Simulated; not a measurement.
Gas-phase electronic energies from the program, PBE0-D4/def2-TZVP geometries. CCSD(T)/CBS adds triple-zeta CCSD(T) − MP2 to the extrapolated MP2 energy (def2 sets, frozen cores). This one scheme is used for every species. Functionals use def2-TZVPP. Each species was taken in one conformer, which may not be the lowest.

Reaction (hydrogenolysis of a C–O bond): `OC(O)(O)O[SiH3]` + H₂ → `OC(O)O[SiH3]` + H₂O

`OC(O)(O)O[SiH3]`:

Z-matrix (Å, degrees):
```
C
O 1 1.386
O 1 1.378 2 113.1
O 1 1.385 2 107.0 3 -118.9
O 1 1.378 2 108.7 3 118.7
H 2 0.963 1 107.2 3 -74.8
H 3 0.963 1 107.1 2 -67.2
H 4 0.963 1 107.3 2 -38.1
Si 5 1.664 1 123.0 2 159.5
H 9 1.484 5 110.6 1 -77.1
H 9 1.481 5 104.2 1 165.3
H 9 1.481 5 111.7 1 45.6
```

H₂:

```xyz
2

H     0.257    0.209    0.172
H    -0.257   -0.209   -0.172
```

`OC(O)O[SiH3]`:

```xyz
11

O     0.039   -1.542   -0.522
C     0.856   -0.441   -0.402
O     1.478   -0.207   -1.617
O     0.157    0.718   -0.048
Si   -1.073    0.702    1.066
H    -0.403   -1.475   -1.378
H     1.579   -0.682    0.389
H     1.650    0.737   -1.674
H    -0.665   -0.051    2.280
H    -2.316    0.112    0.512
H    -1.302    2.128    1.394
```

H₂O:

Cartesian coordinates in Å:
```
O 0.268 0.223 -0.174
H -0.685 0.260 -0.285
H 0.417 -0.482 0.459
```

```
             level  ΔE (kJ/mol)  difference from CCSD(T)/CBS
            PBE-D4        -36.5                          6.7
           PBE0-D4        -36.7                          6.5
            B2PLYP        -42.5                          0.7
     HF/def2-TZVPP        -42.8                          0.4
SCS-MP2/def2-TZVPP        -41.3                          1.9
CCSD(T)/def2-TZVPP        -38.2                          5.0
    MP2/def2-QZVPP        -42.9                          0.3
SCS-MP2/def2-QZVPP        -44.8                         -1.6
     MP2/CBS(def2)        -44.4                         -1.2
    CCSD/CBS(def2)        -46.5                         -3.3
       CCSD(T)/CBS        -43.2                            0
```

Largest T1 diagnostic among the species: 0.012.

The D4 term adds +6.7 kJ/mol with B3LYP and +3.6 kJ/mol with PBE0; it sums over pairs of atoms, weighted by their polarisabilities, and B3LYP, whose exchange is more repulsive, gets the larger term. In def2-TZVPP, CCSD(T) changes the Hartree–Fock value by +4.5 kJ/mol (the triples alone add +3.3 kJ/mol) and MP2 changes it by +3.3 kJ/mol.

B3LYP here is the variant with VWN-RPA as its local correlation; programs differ in this.

CCSD(T)/CBS has its own doubt, a few kJ/mol and more with outer-core shells, so smaller differences from it don't rank the levels.

Wall-clock times of runs on species here (2 to 12 atoms): PBE0-D4/def2-TZVP vibrational analysis (2 runs), 0.15 to 0.8 s each on 2 threads; CCSD(T)/def2-QZVPP single point (2 runs), 0.15 to 1.4 s each on 2 threads; PBE-D4/def2-TZVPP single point (4 runs), 0.1 to 2.5 s each on 2 to 4 threads; PBE0-D4/def2-TZVP relaxation (4 runs), 0.15 to 49 s each on 2 to 4 threads; MP2/def2-QZVPP single point (2 runs), 21 to 26 s each on 4 threads; CCSD(T)/def2-TZVPP single point (4 runs), 0.1 s to 5.5 min each on 2 to 4 threads. They ran on Arm Neoverse V1 or Arm Neoverse V2 (where recorded). Some hosts were shared with other jobs. The program was a development build.
